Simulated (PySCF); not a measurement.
Calculated NMR data

[PySCF 2.14: NMR shieldings at PBE0/pcSseg-1/GIAO; geometry: GFN2-xTB; one computed conformer; one averaged value for each set of equivalent atoms; no relativistic terms; isolated molecule]

δ = σ(ref) − σ, references computed at the same level: ¹H (31.72 ppm), ¹³C (186.93 ppm) against TMS. Splittings of carbon signals by F and P are missing where no couplings were computed. Where no couplings were computed, multiplicities follow the n + 1 count of equivalent neighbours, and m marks all less simple cases (inequivalent or close neighbours, rings, F or P nearby). Acid and N–H amide carbonyl carbons lie up to 10 ppm further downfield in solution (hydrogen bonding). Shifts are as computed. Against solution values, carbons near 30 ppm lie about +3 ppm off and those near 130 ppm about +5 ppm. Of 1309 compounds with measured shifts, 239 miss one by over three times the rms of a fit or turn the order of signals round; such compounds aren't used in these exercises. OH and NH positions are gas-phase values without hydrogen bonding to other molecules.

Compound 1 (C3H7N3OSi). ¹H NMR (500 MHz, computed): δ 5.83 (br s, 1H), 5.02 (s, 1H), 3.21 (s, 3H), 0.88 (br s, 2H). ¹³C{¹H} NMR (computed): δ 177.9, 126.9, 24.6. Structure: `CNC(=O)[Si@@H](N)C#N`.

Compound 2 (C4H8ClFSi2). ¹H NMR (500 MHz, computed): δ 6.56 (m, 1H), 6.45 (m, 1H), 6.24 (m, 1H), 5.80 (m, 1H), 4.84 (m, 1H), 4.75 (m, 1H), 0.93 (m, 1H), 0.64 (m, 1H). ¹³C{¹H} NMR (computed): δ 144.0, 141.2, 96.8, 4.3. Structure: SMILES C=C[Si@@]1(Cl)C[SiH2][C@@H]1F.

Run times: of two timed runs behind this (PBE0/pcSseg-1 NMR shielding; inputs of 15 to 16 atoms), the shorter needed 32 s of wall time and the longer 50 s, on one thread of Arm Neoverse N1 or Arm Neoverse V2. The hosts were shared, so the times are rough.
